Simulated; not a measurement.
Relaxation of C2H8AlN (intended: SMILES [CH3][Al]([CH3])[NH2]; force-field geometry of the drawing). Method: PBE0/def2-TZVP, restricted.

Input:
```yaml
crystal:
  periodic: [false, false, false]
  atoms:
    - { symbol: C, position_ang: [-1.6471, -0.8304, 0.0857] }
    - { symbol: Al, position_ang: [0.0384, 0.2276, 0.087] }
    - { symbol: C, position_ang: [1.7953, -0.7044, 0.0182] }
    - { symbol: N, position_ang: [-0.0296, 2.1356, 0.149] }
    - { symbol: H, position_ang: [-1.6631, -1.4994, 0.9705] }
    - { symbol: H, position_ang: [-1.6992, -1.4394, -0.84] }
    - { symbol: H, position_ang: [-2.5158, -0.1416, 0.1259] }
    - { symbol: H, position_ang: [1.8949, -1.369, 0.9008] }
    - { symbol: H, position_ang: [2.6121, 0.0462, 0.025] }
    - { symbol: H, position_ang: [1.8554, -1.3093, -0.9097] }
    - { symbol: H, position_ang: [0.3977, 2.4811, -0.7391] }
    - { symbol: H, position_ang: [-1.0389, 2.403, 0.1267] }
basis:
  gaussian: { orbitals: def2-TZVP }
hamiltonian:
  xc: pbe0
magnetization:
  spin_polarized: false
relax:
  f_tol: 0.004
  max_steps: 150
  escape_saddle: false
```

Output:

```
[...]
integrals: 0.09 GiB planned
1146 factors; their error is unknown
mean field: 0.78 GiB planned
mean field evaluation 1: about -10270.4044 eV, gradient 8.8e1 eV
mean field evaluation 2: about -10255.0534 eV, gradient 1.1e2 eV
mean field evaluation 4: about -10286.4869 eV, gradient 6.2e0 eV
mean field evaluation 8: about -10286.5729 eV, gradient 3.7e-2 eV
mean field evaluation 16: about -10286.5765 eV, gradient 6.2e-5 eV
mean field -10286.57646126 eV, -378.0247124595 hartree, gradient 6.2e-5 eV, S^2 0.000000; 0 other end points of the search recorded, 0 dependent functions left out
the calculation of the forces begins
reference -10286.57649550 eV, -378.0247137177 hartree; 20, 20 occupied and 158, 158 virtual orbitals, 1146 factors
relax step   1: F+E_penalty+E_count = -10286.57646126 eV  Δ(F+E_penalty+E_count) = +0.000e0 eV  max|allowed force component| = 1.449e0 eV/Å  Δτ_max = 0.0000 Å  (27 SCF iters, accepted)
these checks for a lower state are left out or cut short: starts, cluster_reference, orbital_swaps, neighbouring_geometries, increment
integrals: 0.09 GiB planned
1146 factors; their error is unknown
mean field: 0.79 GiB planned
mean field -10286.79475376 eV, -378.0327345607 hartree, gradient 1.8e-5 eV, S^2 0.000000; 0 other end points of the search recorded, 0 dependent functions left out
the calculation of the forces begins
reference -10286.79478784 eV, -378.0327358133 hartree; 20, 20 occupied and 158, 158 virtual orbitals, 1146 factors
relax step   2: F+E_penalty+E_count = -10286.79475376 eV  Δ(F+E_penalty+E_count) = -2.183e-1 eV  max|allowed force component| = 1.653e0 eV/Å  Δτ_max = 0.1935 Å  (29 SCF iters, accepted)
these checks for a lower state are left out or cut short: starts, cluster_reference, orbital_swaps, neighbouring_geometries, increment
integrals: 0.09 GiB planned
1146 factors; their error is unknown
mean field: 0.79 GiB planned
mean field -10286.88097948 eV, -378.0359032977 hartree, gradient 2.0e-5 eV, S^2 0.000000; 0 other end points of the search recorded, 0 dependent functions left out
the calculation of the forces begins
reference -10286.88101385 eV, -378.0359045607 hartree; 20, 20 occupied and 158, 158 virtual orbitals, 1146 factors
relax step   3: F+E_penalty+E_count = -10286.88097948 eV  Δ(F+E_penalty+E_count) = -8.623e-2 eV  max|allowed force component| = 1.796e0 eV/Å  Δτ_max = 0.1909 Å  (29 SCF iters, accepted)
these checks for a lower state are left out or cut short: starts, cluster_reference, orbital_swaps, neighbouring_geometries, increment
integrals: 0.09 GiB planned
1146 factors; their error is unknown
mean field: 0.79 GiB planned
mean field evaluation 32: about -10286.5356 eV, gradient 1.4e1 eV
mean field -10287.05728455 eV, -378.0423823894 hartree, gradient 1.5e-5 eV, S^2 0.000000; 0 other end points of the search recorded, 0 dependent functions left out
the calculation of the forces begins
reference -10287.05731936 eV, -378.0423836686 hartree; 20, 20 occupied and 158, 158 virtual orbitals, 1146 factors
relax step   4: F+E_penalty+E_count = -10287.05728455 eV  Δ(F+E_penalty+E_count) = -1.763e-1 eV  max|allowed force component| = 5.877e-1 eV/Å  Δτ_max = 0.2000 Å  (34 SCF iters, accepted)
these checks for a lower state are left out or cut short: starts, cluster_reference, orbital_swaps, neighbouring_geometries, increment
integrals: 0.09 GiB planned
1146 factors; their error is unknown
mean field: 0.79 GiB planned
mean field -10287.06815336 eV, -378.0427818109 hartree, gradient 1.9e-5 eV, S^2 0.000000; 0 other end points of the search recorded, 0 dependent functions left out
the calculation of the forces begins
reference -10287.06818818 eV, -378.0427830902 hartree; 20, 20 occupied and 158, 158 virtual orbitals, 1146 factors
relax step   5: F+E_penalty+E_count = -10287.06815336 eV  Δ(F+E_penalty+E_count) = -1.087e-2 eV  max|allowed force component| = 8.403e-2 eV/Å  Δτ_max = 0.0499 Å  (29 SCF iters, accepted)
these checks for a lower state are left out or cut short: starts, cluster_reference, orbital_swaps, neighbouring_geometries, increment
integrals: 0.09 GiB planned
1146 factors; their error is unknown
mean field: 0.79 GiB planned
mean field -10287.06928855 eV, -378.0428235283 hartree, gradient 1.4e-5 eV, S^2 0.000000; 0 other end points of the search recorded, 0 dependent functions left out
the calculation of the forces begins
reference -10287.06932337 eV, -378.0428248077 hartree; 20, 20 occupied and 158, 158 virtual orbitals, 1146 factors
relax step   6: F+E_penalty+E_count = -10287.06928855 eV  Δ(F+E_penalty+E_count) = -1.135e-3 eV  max|allowed force component| = 2.465e-2 eV/Å  Δτ_max = 0.0280 Å  (30 SCF iters, accepted)
these checks for a lower state are left out or cut short: starts, cluster_reference, orbital_swaps, neighbouring_geometries, increment
integrals: 0.09 GiB planned
1146 factors; their error is unknown
mean field: 0.79 GiB planned
mean field -10287.06952122 eV, -378.0428320787 hartree, gradient 1.4e-5 eV, S^2 0.000000; 0 other end points of the search recorded, 0 dependent functions left out
the calculation of the forces begins
reference -10287.06955605 eV, -378.0428333587 hartree; 20, 20 occupied and 158, 158 virtual orbitals, 1146 factors
relax step   7: F+E_penalty+E_count = -10287.06952122 eV  Δ(F+E_penalty+E_count) = -2.327e-4 eV  max|allowed force component| = 4.854e-3 eV/Å  Δτ_max = 0.0096 Å  (30 SCF iters, accepted)
these checks for a lower state are left out or cut short: starts, cluster_reference, orbital_swaps, neighbouring_geometries, increment
integrals: 0.09 GiB planned
1146 factors; their error is unknown
mean field: 0.79 GiB planned
mean field evaluation 64: about -10287.0695 eV, gradient 1.2e-4 eV
mean field -10287.06952772 eV, -378.0428323175 hartree, gradient 1.4e-5 eV, S^2 0.000000; 0 other end points of the search recorded, 0 dependent functions left out
the calculation of the forces begins
reference -10287.06956255 eV, -378.0428335976 hartree; 20, 20 occupied and 158, 158 virtual orbitals, 1146 factors
relax step   8: F+E_penalty+E_count = -10287.06952772 eV  Δ(F+E_penalty+E_count) = -6.497e-6 eV  max|allowed force component| = 3.340e-4 eV/Å  Δτ_max = 0.0030 Å  (31 SCF iters, accepted)
integrals: 0.09 GiB planned
1146 factors; their error is unknown
mean field: 0.79 GiB planned
mean field -10287.06952772 eV, -378.0428323175 hartree, gradient 3.8e-5 eV, S^2 0.000000; 1 other end points of the search recorded, 0 dependent functions left out
the calculation of the forces begins
reference -10287.06956255 eV, -378.0428335976 hartree; 20, 20 occupied and 158, 158 virtual orbitals, 1146 factors
Total energy: -10287.06956255 eV, -378.0428335976 hartree
Atom 0 at    -1.669939    -0.847365     0.112975 Å, force    -0.000062    -0.000053    -0.000046 eV/Å
Atom 1 at    -0.010989     0.180507    -0.008758 Å, force    -0.000153     0.000273    -0.000109 eV/Å
Atom 2 at     1.762178    -0.643444    -0.029462 Å, force    -0.000098     0.000066    -0.000033 eV/Å
Atom 3 at    -0.120417     1.949383    -0.107609 Å, force     0.000042    -0.000334     0.000119 eV/Å
Atom 4 at    -1.685067    -1.472757     1.011696 Å, force    -0.000013     0.000106     0.000173 eV/Å
Atom 5 at    -1.777025    -1.528477    -0.737883 Å, force     0.000164    -0.000237     0.000098 eV/Å
Atom 6 at    -2.559112    -0.211971     0.138817 Å, force    -0.000192    -0.000039    -0.000285 eV/Å
Atom 7 at     1.933424    -1.239402     0.873124 Å, force    -0.000073    -0.000001     0.000138 eV/Å
Atom 8 at     2.568496     0.091679    -0.096193 Å, force     0.000158     0.000098    -0.000245 eV/Å
Atom 9 at     1.870807    -1.329208    -0.876315 Å, force     0.000056    -0.000150    -0.000048 eV/Å
Atom 10 at     0.666450     2.574541    -0.174965 Å, force     0.000325     0.000108     0.000046 eV/Å
Atom 11 at    -0.978706     2.476513    -0.105427 Å, force    -0.000155     0.000164     0.000190 eV/Å
Dipole moment:    -0.008198     0.133098    -0.007597 e Å
```

Vibrations at the relaxed geometry, end of the output:

```
Atom 4 at    -1.685067    -1.472757     1.011696 Å, force    -0.000019     0.000115     0.000173 eV/Å
Atom 5 at    -1.777025    -1.528477    -0.737883 Å, force     0.000155    -0.000237     0.000087 eV/Å
Atom 6 at    -2.559112    -0.211971     0.138817 Å, force    -0.000182    -0.000025    -0.000294 eV/Å
Atom 7 at     1.933424    -1.239402     0.873124 Å, force    -0.000067    -0.000030     0.000148 eV/Å
Atom 8 at     2.568496     0.091679    -0.096193 Å, force     0.000153     0.000128    -0.000249 eV/Å
Atom 9 at     1.870807    -1.329208    -0.876315 Å, force     0.000066    -0.000176    -0.000055 eV/Å
Atom 10 at     0.666450     2.574541    -0.174965 Å, force     0.000294     0.000144     0.000045 eV/Å
Atom 11 at    -0.978705     2.476513    -0.105427 Å, force    -0.000150     0.000141     0.000190 eV/Å
Dipole moment:    -0.008196     0.133098    -0.007597 e Å
Vibrations: 40.68 53.11 161.87 187.21 197.51 394.69 422.40 549.56 571.46 606.07 636.49 685.39 701.65 755.17 840.42 1220.04 1220.82 1437.63 1441.98 1446.92 1449.02 1569.40 3034.24 3035.72 3106.14 3107.14 3123.89 3123.98 3605.77 3695.45 cm⁻¹, zero-point energy 2.629816 eV
```

Outcome: the intended bonds are there; minimum. Bonds are judged by distance (1.2 times the sum of covalent radii, 1.32 for bridging hydrogen, 1.5 where pieces are held stiffly; atoms across a flat four-ring of two O, N, S or halogen bridges, and doubly bridged s-block atoms, are not joined).
